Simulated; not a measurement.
Input (CCSD(T)/STO-3G):

Input:
```yaml
crystal:
  periodic: [false, false, false]
  atoms:
    - {symbol: C, position_ang: [3.22672475, -0.76898237, -0.26033059]}
    - {symbol: C, position_ang: [2.45295827, 0.07535717, 0.68654483]}
    - {symbol: C, position_ang: [1.22021167, 0.78817972, 0.25737815]}
    - {symbol: C, position_ang: [-0.00820008, -0.13457342, 0.10950098]}
    - {symbol: C, position_ang: [-1.26197228, 0.62358898, -0.34156299]}
    - {symbol: C, position_ang: [-2.44211521, -0.27596621, -0.53407387]}
    - {symbol: C, position_ang: [-3.57694842, -0.20881921, 0.15035151]}
    - {symbol: H, position_ang: [3.29196304, -0.30243141, -1.24857692]}
    - {symbol: H, position_ang: [4.24114776, -0.95702375, 0.09640612]}
    - {symbol: H, position_ang: [2.76123072, -1.75498808, -0.41567868]}
    - {symbol: H, position_ang: [2.66012189, -0.01118676, 1.74673320]}
    - {symbol: H, position_ang: [1.39244574, 1.27745277, -0.70990298]}
    - {symbol: H, position_ang: [0.97339483, 1.57978807, 0.97127456]}
    - {symbol: H, position_ang: [-0.20797102, -0.63088751, 1.06284484]}
    - {symbol: H, position_ang: [0.21876879, -0.92573359, -0.61114863]}
    - {symbol: H, position_ang: [-1.50516379, 1.40056004, 0.38881028]}
    - {symbol: H, position_ang: [-1.03759645, 1.13621857, -1.28459866]}
    - {symbol: H, position_ang: [-2.32841346, -1.05002966, -1.28986540]}
    - {symbol: H, position_ang: [-3.73229564, 0.54450764, 0.91491397]}
    - {symbol: H, position_ang: [-4.39158477, -0.89895430, -0.02806008]}
basis:
  gaussian:
    orbitals: STO-3G
magnetization: {spin_polarized: true, initial_magnetization: 1}
correlation: {method: ccsd_t, electrons: outside_noble_gas}
```

Output:

```
Functional definition: HF
integrals: 0.03 GiB planned
673 factors; integrals over basis functions are off by at most 3.9e-5 eV
0.13 GiB of device memory are held for the factors and their scratch space
mean field: 0.20 GiB planned
mean field evaluation 1: about -7326.9022 eV, gradient 1.4e1 eV
mean field evaluation 2: about -7327.3194 eV, gradient 1.4e1 eV
mean field evaluation 4: about -7329.0798 eV, gradient 1.5e0 eV
mean field evaluation 8: about -7329.1048 eV, gradient 3.5e-2 eV
mean field evaluation 16: about -7329.1897 eV, gradient 2.1e-1 eV
mean field evaluation 32: about -7328.7166 eV, gradient 3.5e-2 eV
mean field evaluation 64: about -7329.1030 eV, gradient 7.4e-6 eV
mean field -7329.19009156 eV, -269.3427679615 hartree, gradient 1.1e-6 eV, S^2 1.020139; 3 other end points of the search recorded, 0 dependent functions left out
determinant -7329.19009156 eV, -269.3427679615 hartree, with singles and doubles -7341.93957716 eV, -269.8113029151 hartree
determinant -7329.18652310 eV, -269.3426368228 hartree, with singles and doubles -7341.93955882 eV, -269.8113022413 hartree
determinant -7329.19009156 eV, -269.3427679615 hartree, with singles and doubles -7341.93711727 eV, -269.8112125160 hartree
determinant -7329.18652310 eV, -269.3426368228 hartree, with singles and doubles -7341.93699158 eV, -269.8112078970 hartree
determinant -7329.10298921 eV, -269.3395670091 hartree, with singles and doubles -7341.94662942 eV, -269.8115620808 hartree
determinant -7329.10298921 eV, -269.3395670091 hartree, with singles and doubles -7341.94666142 eV, -269.8115632571 hartree
7 core orbitals not correlated
reference -7329.10298921 eV, -269.3395670091 hartree; 21, 20 occupied and 20, 21 virtual orbitals, 673 factors
second order -9.73569728 eV of doubles, -0.00000000 eV of singles
coupled cluster: 0.27 GiB planned
cycle   1  -12.84367123 eV  change    9.9e-7 eV  update   3.3e-6
coupled cluster: 0.27 GiB planned
perturbative correction -0.08838517 eV, -0.0032480951 hartree
Total energy: -7342.03504561 eV, -269.8148113159 hartree
```

The molecule is the hept-6-en-2-yl radical (C7H13, a doublet) at its B3LYP-D3(BJ)/def2-TZVP geometry. It need not be the lowest isomer of its formula. The coupled-cluster reference is not the spin-contaminated UHF minimum (S^2 1.020) but a higher UHF solution, a saddle point with respect to orbital rotations (S^2 0.766), which gave the lowest CCSD energy of the three determinants tried.
